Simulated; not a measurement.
`O[SiH2]CCl` + `[Cl][GaH][GeH3]` → `ClC[SiH2][GeH3]` + `[OH][GaH][Cl]`  (redistribution)

Isolated molecules relaxed with PBE0-D4/def2-TZVP; ΔE leaves out vibrations. CCSD(T)/CBS adds triple-zeta CCSD(T) − MP2 to the extrapolated MP2 energy (def2 sets, frozen cores). Functionals use def2-TZVPP. B3LYP here is the variant with VWN-RPA as its local correlation; programs differ in this. For Ga, Ge outer-core shells are correlated without core-valence functions, which leaves a few kJ/mol of doubt a bond. Scalar relativity is left out up to krypton. One conformer a species, not always the lowest.

```csv
level,ΔE (kJ/mol),difference from CCSD(T)/CBS
PBE0-D4,49.2,-1.5
ωB97X-V,48.7,-2.0
ωB97M-V,55.0,4.3
B2PLYP,53.0,2.3
r2SCAN,50.1,-0.6
B3LYP,57.3,6.6
HF/def2-TZVPP,65.4,14.7
MP2/def2-TZVPP,47.3,-3.4
SCS-MP2/def2-TZVPP,49.0,-1.7
CCSD/def2-TZVPP,50.9,0.2
CCSD(T)/def2-TZVPP,47.6,-3.1
HF/def2-QZVPP,65.7,15.0
MP2/def2-QZVPP,49.2,-1.5
SCS-MP2/def2-QZVPP,50.5,-0.2
HF/CBS(def2),65.7,15.0
MP2/CBS(def2),50.4,-0.3
CCSD(T)/CBS,50.7,0
```

Largest T1 diagnostic among the species: 0.013.

From PBE to PBE0 (25 % exact exchange), in def2-TZVPP and without D4, ΔE moves by +5.1 kJ/mol. In def2-TZVPP, CCSD(T) changes the Hartree–Fock value by −17.8 kJ/mol (the triples alone add −3.3 kJ/mol) and MP2 changes it by −18.0 kJ/mol.

CCSD(T)/CBS has its own doubt, a few kJ/mol and more with outer-core shells, so smaller differences from it don't rank the levels.

Wall times of runs on species here (5 to 11 atoms): PBE0-D4/def2-TZVPP single point (4 runs), 1.4 to 4.4 s each; wB97X-V/def2-TZVPP single point (4 runs), 3.7 to 11 s each; PBE0-D4/def2-TZVP relaxation (4 runs), 13 to 48 s each; CCSD(T)/def2-TZVPP single point (4 runs), 15 s to 3.8 min each. They ran on 2 to 4 threads of Arm Neoverse V1 (where recorded). Some hosts were shared, so the times are rough. The program was a development build.
